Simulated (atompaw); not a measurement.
**u(r) = r·R(r): atom against pseudo-atom (radium (Ra))**

Columns: radius, all-electron u(r) and pseudo u(r) of the 6p shell (level -16.93 eV) of radium in the configuration [Xe] 4f14 5d10 6s2 6p6 6d0 7s1.75 7p0.25; PBE, scalar-relativistic, PAW (atompaw) scheme, atompaw 4.2.0.5.

| r (bohr) | all-electron | pseudo |
| --- | --- | --- |
| 0.115 | -0.1946 | 0.0022 |
| 0.231 | 0.1977 | 0.0089 |
| 0.346 | 0.2033 | 0.0200 |
| 0.462 | -0.1271 | 0.0356 |
| 0.577 | -0.3696 | 0.0555 |
| 0.692 | -0.4136 | 0.0799 |
| 0.808 | -0.2996 | 0.1089 |
| 0.923 | -0.1044 | 0.1418 |
| 1.038 | 0.1129 | 0.1787 |
| 1.154 | 0.3175 | 0.2196 |
| 1.269 | 0.4877 | 0.2633 |
| 1.385 | 0.6205 | 0.3099 |
| 1.500 | 0.7143 | 0.3575 |
| 1.615 | 0.7742 | 0.4054 |
| 1.731 | 0.8056 | 0.4524 |
| 1.846 | 0.8135 | 0.4960 |
| 1.962 | 0.8031 | 0.5348 |
| 2.077 | 0.7793 | 0.5661 |
| 2.192 | 0.7458 | 0.5880 |
| 2.308 | 0.7055 | 0.5987 |
| 2.423 | 0.6616 | 0.5968 |
| 2.538 | 0.6158 | 0.5822 |
| 2.654 | 0.5691 | 0.5556 |
| 2.769 | 0.5236 | 0.5200 |
| 2.885 | 0.4792 | 0.4788 |
| 3.000 | 0.4372 | 0.4372 |

Problem. How many radial nodes do the two functions have?

Solution. The all-electron 6p function has n − l − 1 = 4 (the table is too coarse to show those close to the nucleus); the pseudo-wave has 0, since the states of the same l below it are removed with the core.

Problem. Is the pseudo-wave norm-conserving?

Solution. No, it belongs to a PAW set: the norm inside the radius is not constrained, and the difference is carried by the augmentation charge.

Run time: the atompaw run behind this took 9 s (wall time) on one thread (processor not recorded).
